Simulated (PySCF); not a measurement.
Al(Cl)3(HOMe) (CH₄AlCl₃O), SMILES CO.[Al]([Cl])([Cl])[Cl] (of its parts, which are bonded in the computed structure), neutral, multiplicity 1. Atoms are numbered in the order given.

```xyz
10

Al     0.0690    -0.1242     0.2948
Cl    -0.0582     1.9198     0.8581
Cl     1.9602    -1.0589     0.5467
Cl    -1.6946    -1.2582     0.5681
C     -0.6932     0.8521    -2.4261
O      0.1756     0.0182    -1.6289
H     -0.4738     1.9128    -2.2418
H     -1.7150     0.6181    -2.1039
H     -0.5693     0.5911    -3.4851
H      1.0904    -0.0113    -1.9529
```

Geometry: B3LYP-D3(BJ)/def2-SVP. The structure was generated by enumeration; whether it is a known compound was not checked.

Two levels are set side by side: PBE/pcSseg-1 (PySCF) and KT2/pcSseg-1 (PySCF). GIAO shifts against H2O (¹⁷O), HCl (³⁵Cl), TMS (¹H), TMS (¹³C) at the same level; non-relativistic, no solvent, atoms listed together averaged. Without spin–orbit terms, shifts of atoms bonded to Cl or Br come out too high at both levels. Differences are taken from unrounded values.

```csv
quantity,KT2
δ(¹³C) of C5 (ppm),58.6
δ(¹⁷O) of O6 (ppm),43.6
δ(¹H) of H10 (ppm),2.28
```

What does PBE give, and how far is it from KT2? (An estimate is asked for; the answer gives what the named calculation found.)


```csv
quantity,PBE,PBE minus KT2
δ(¹³C) of C5 (ppm),59.2,0.6
δ(¹⁷O) of O6 (ppm),47.6,4.0
δ(¹H) of H10 (ppm),2.29,0.01
```

Rough cost on one machine, each run with all the roots and properties that it gave: KT2 against PBE within a factor of 2.
